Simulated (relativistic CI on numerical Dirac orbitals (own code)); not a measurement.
# Sensitivity of the levels of Pa⁷⁶⁺ to α and to the nuclear radius

Method of calculation: Dirac-Coulomb-Breit CI, KLI orbitals optimised for each configuration, derivatives by finite differences, unscaled Slater integrals, QED left out (own radial code, finite nucleus).

Configurations in the expansion (outside the closed core [Ne]): 3s2 3p3, 3s2 3p2 3d, 3s 3p4, 3s2 3p 3d2, 3p5, 3s 3p3 3d, 3p3 3d2, 3s 3p2 3d2. Levels of other configurations are missing.

With x = (α/α₀)² − 1 an excitation energy changes as ω = ω₀ + qx; K = 2q/ω₀ is the relative enhancement. Terms are leading LS components, so labels can repeat. The field-shift factor is F = δν/δ⟨r²⟩ for the transition from the lowest level.

Lowest level 3s2 3p3 2P°_3/2.

| Level | ω₀ (cm⁻¹) | q (cm⁻¹) | F (GHz/fm²) |
| --- | --- | --- | --- |
| 3s2 3p2 3d 2D_3/2 | 2451916 | 208600 | 117 |
| 3s2 3p2 3d 2D_5/2 | 4303448 | 1.998e+06 | 204 |
| 3s2 3p3 4S°_3/2 | 7761765 | 1.097e+07 | -4770 |
| 3s2 3p3 2D°_5/2 | 7879195 | 1.095e+07 | -4790 |
| 3s2 3p3 2P°_1/2 | 8045512 | 1.098e+07 | -4770 |
| 3s 3p4 4P_5/2 | 9832580 | 1.169e+07 | -40000 |
| 3s 3p4 2P_3/2 | 10071315 | 1.14e+07 | -20500 |
| 3s 3p4 2S_1/2 | 10143991 | 1.156e+07 | -30200 |
| 3s2 3p2 3d 4F_5/2 | 10168439 | 1.115e+07 | -5170 |
| 3s2 3p2 3d 4D_1/2 | 10214445 | 1.124e+07 | -9320 |
| 3s2 3p2 3d 4D_3/2 | 10239950 | 1.128e+07 | -12900 |
| 3s2 3p2 3d 2G_7/2 | 10293741 | 1.113e+07 | -4600 |
| 3s2 3p2 3d 2D_5/2 | 10636935 | 1.126e+07 | -6410 |

At this charge energies of transitions that change n are usually good to better than 1 %, and those within a shell (Δn = 0) to a few per cent.

**Question.** Which transition from the lowest level has the largest |K|?

**Answer.** 3s2 3p3 4S°_3/2 at 7761765 cm⁻¹, K = 2.83.
